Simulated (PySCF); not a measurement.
# Calculated NMR data

Non-relativistic, rapidly exchanging positions averaged, gas phase, a single conformation. GFN2-xTB structure; shieldings: GIAO PBE0/pcSseg-1; PySCF.

References, each an isolated molecule treated in the same way: $^{1}$H, $^{13}$C against TMS. Where no couplings were computed, multiplicities follow the n + 1 count of equivalent neighbours, and m marks all less simple cases (inequivalent or close neighbours, rings, F or P nearby). Shifts are as computed. Against solution values, carbons near 30 ppm lie about +3 ppm off and those near 130 ppm about +5 ppm. Of 1309 compounds with measured shifts, 239 miss one by over three times the rms of a fit or turn the order of signals round; such compounds aren't used in these exercises.

**1.** `C[SiH2]/C=C(\C#N)O[SiH3]`, C₄H₉NOSi₂. $^{1}$H NMR (600 MHz, computed): δ 6.28 (t, 1H), 5.04 (s, 3H), 4.50 (m, 2H), 0.37 (t, 3H). $^{13}$C{$^{1}$H} NMR (computed): δ 143.3, 128.6, 119.1, -6.6.

**2.** `O=CC#CCN([SiH3])[SiH3]`, C₄H₉NOSi₂. $^{1}$H NMR (600 MHz, computed): δ 9.62 (s, 1H), 4.77 (s, 6H), 4.02 (s, 2H). $^{13}$C{$^{1}$H} NMR (computed): δ 180.4 (CH), 103.8 (C), 90.8 (C), 42.6 (CH2).

Run times: of two timed runs behind this (PBE0/pcSseg-1 NMR shielding; inputs of 17 atoms), the shorter took 64 s of wall time and the longer 65 s, on one thread of Arm Neoverse N1. The hosts were shared with other jobs.
